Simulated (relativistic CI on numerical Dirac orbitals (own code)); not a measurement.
# Calculated levels, Lv¹²⁺

Computed by Dirac-Coulomb-Breit CI, orbitals from a KLI potential per configuration, a model potential for QED, unscaled Slater integrals (own radial code, finite nucleus).

Configurations in the expansion (outside the closed core [Xe] 4f14 5d10 5f14): 6s2 6p6 6d4, 6s2 6p6 6d3 7s, 6s2 6p6 6d3 6f, 6s2 6p5 6d5, 6s2 6p6 6d3 7p, 6s2 6p6 6d2 7s 7p, 6s2 6p6 6d2 6f 7s, 6s2 6p6 6d3 6g, 6s2 6p6 6d3 8s, 6s2 6p6 6d2 5g 7p, 6s2 6p6 6d2 7s2, 6s2 6p6 6d 6f 7s2, 6s2 6p6 6d 7s2 7p, 6s2 6p6 6d 6g 7s2, 6s2 6p6 6d 7s2 8s, 6p6 6d6, 6p5 6d7. Double excitations out of closed p, d and f shells are left out; levels of such configurations are missing from the list, as are those of other unlisted configurations, and high levels can miss mixing partners.

The lowest level is 6s2 6p6 6d4 3P_0, with 58 % of that term; Hund's rules for 6s2 6p6 6d4 give 5D with J = 0, of which the calculation keeps J, while another term leads.

```tsv
No.	Configuration	Term	J	E (cm⁻¹)	%	Next component (%)	Landé g
1	6s2 6p6 6d4	3P	0	0.0	58	30 5D	
2	6s2 6p6 6d4	5D	1	45764.1	61	38 3P	1.500
3	6s2 6p6 6d4	5D	2	62849.8	46	15 3F	1.257
4	6s2 6p6 6d4	3F	4	63040.2	29	23 3H	1.087
5	6s2 6p6 6d4	3F	3	68137.2	29	26 5D	1.165
6	6s2 6p6 6d4	5D	0	103599.1	65	20 1S	
7	6s2 6p6 6d4	5D	2	105565.8	42	22 3F	1.203
8	6s2 6p6 6d4	3H	4	108263.8	40	38 5D	1.155
9	6s2 6p6 6d4	5D	3	109989.7	47	37 3G	1.150
10	6s2 6p6 6d4	3H	5	116712.6	68	32 3G	1.086
11	6s2 6p6 6d4	3P	1	118671.1	45	35 3D	1.145
12	6s2 6p6 6d4	3H	6	121564.9	50	50 1I	1.083
13	6s2 6p6 6d4	3F	3	125805.8	44	27 3D	1.098
14	6s2 6p6 6d4	3D	2	126555.7	34	31 3P	1.119
15	6s2 6p6 6d4	3G	4	126935.3	57	37 1G	1.035
16	6s2 6p6 6d4	3F	2	141856.9	49	28 3P	0.985
17	6s2 6p6 6d4	3F	4	148568.8	63	20 1G	1.213
18	6s2 6p6 6d4	3P	2	161754.2	40	32 1D	1.196
19	6s2 6p6 6d4	3F	3	167978.2	44	25 5D	1.170
20	6s2 6p6 6d4	5D	4	168082.7	28	27 1G	1.142
21	6s2 6p6 6d4	3D	1	173781.9	58	24 3P	0.919
22	6s2 6p6 6d4	3P	0	174878.6	61	37 1S	
23	6s2 6p6 6d4	3G	5	176372.3	68	32 3H	1.146
24	6s2 6p6 6d4	1I	6	178571.5	50	50 3H	1.082
25	6s2 6p6 6d4	3F	2	184379.6	51	36 3P	1.044
26	6s2 6p6 6d4	1F	3	188034.5	36	36 3D	1.095
27	6s2 6p6 6d4	1S	0	202502.6	77	19 3P	
28	6s2 6p6 6d4	3P	1	204234.2	89	6 3D	1.433
29	6s2 6p6 6d4	3F	3	205096.7	67	28 1F	1.067
30	6s2 6p6 6d4	1G	4	207436.3	68	22 3F	1.050
31	6s2 6p6 6d4	1D	2	211090.1	63	26 3P	1.122
32	6s2 6p6 6d3 7s	5F	1	224034.2	60	31 3D	0.270
33	6s2 6p6 6d3 7s	5F	2	232008.8	36	25 3D	1.096
34	6s2 6p6 6d4	3F	4	236584.1	47	22 1G	1.162
35	6s2 6p6 6d4	1D	2	248952.7	40	24 3D	1.068
36	6s2 6p6 6d3 7s	5F	3	271657.8	77	11 3D	1.232
37	6s2 6p6 6d3 7s	5F	2	274981.8	46	23 5P	1.280
38	6s2 6p6 6d3 7s	5P	1	281210.0	54	33 3P	1.870
39	6s2 6p6 6d4	1S	0	281217.3	53	43 3P	
40	6s2 6p6 6d3 7s	5F	4	284644.0	43	37 3G	1.176
41	6s2 6p6 6d3 7s	3G	5	289284.9	44	23 3H	1.180
42	6s2 6p6 6d3 7s	3F	2	291284.9	57	22 5P	1.032
43	6s2 6p6 6d3 7s	3G	3	296771.6	56	33 3F	0.911
44	6s2 6p6 6d3 7s	3H	4	298333.4	47	30 1G	0.963
45	6s2 6p6 6d3 7s	1P	1	299082.7	35	28 3P	1.089
```

Energies count from the lowest computed level.

The mean weight of the leading LS term, summed over parents, in these 45 levels is 52 %, and that of the leading jj configuration (from the same eigenvectors) 91 %, so jj coupling describes them better and the LS labels are nominal.

At this charge energies of transitions that change n are usually good to better than 1 %, and those within a shell (Δn = 0) to a few per cent. Terms inside the open d or f shell come out 10 to 20 % too wide with unscaled integrals. Levels and lines within the n = 5 or 6 shells can be off by up to 10 % or somewhat more, and those that change n by about 2 %, since core polarisation is missing.

LS names give the leading component of a level, which can be under half, so a name can repeat, a term be missing and a line seem to break the LS rules.

Timing: the run behind this took 4.8 s (wall time) on one thread of Arm Neoverse N1. The host was shared, so the time is rough.
